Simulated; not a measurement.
Species: Ra3+. Configuration: [Hg] 6p4.75 7s0.25 (fractional occupations, a model configuration). Calculated with a radial shooting solver on a logarithmic mesh with Libxc functionals: scalar-relativistic Kohn-Sham, TASK exchange with Perdew-Wang LDA correlation, spin-polarised, spherical densities, finite nucleus; open shells are filled with parallel spins first (spin-orbit coupling, left out, can overturn this in heavy ions); meta-GGA in the generalised Kohn-Sham scheme; Fermi nuclear charge, rms radius 5.7211 fm.

Normalised radial functions P(r) = r R(r), r in bohr:

| r | 7s up |
|---|---|
| 0.001724 | 0.0387 |
| 0.002764 | 0.0494 |
| 0.004431 | 0.0578 |
| 0.007103 | 0.0572 |
| 0.01139 | 0.0369 |
| 0.01826 | -0.0116 |
| 0.02927 | -0.0728 |
| 0.04693 | -0.0797 |
| 0.07523 | 0.0331 |
| 0.1206 | 0.1247 |
| 0.1934 | -0.0601 |
| 0.31 | -0.1448 |
| 0.497 | 0.2066 |
| 0.7968 | 0.0486 |
| 1.277 | -0.3859 |
| 2.048 | 0.1224 |
| 3.283 | 0.6049 |
| 5.263 | 0.3421 |
| 8.438 | 0.0388 |

7s up: eigenvalue -18.109 eV, 6 radial nodes at r = 0.0166, 0.0678, 0.174, 0.384, 0.830, 1.91 bohr, <r> = 3.63 bohr, 90 % of the charge inside 5.24 bohr.

Empty levels of this run are not shown, since the potential may be unsettled where no density lies.

Cost: the calculation behind this took 0.39 s (wall time) on one thread of Intel Xeon Platinum 8488C. The host was shared, so the time is rough.
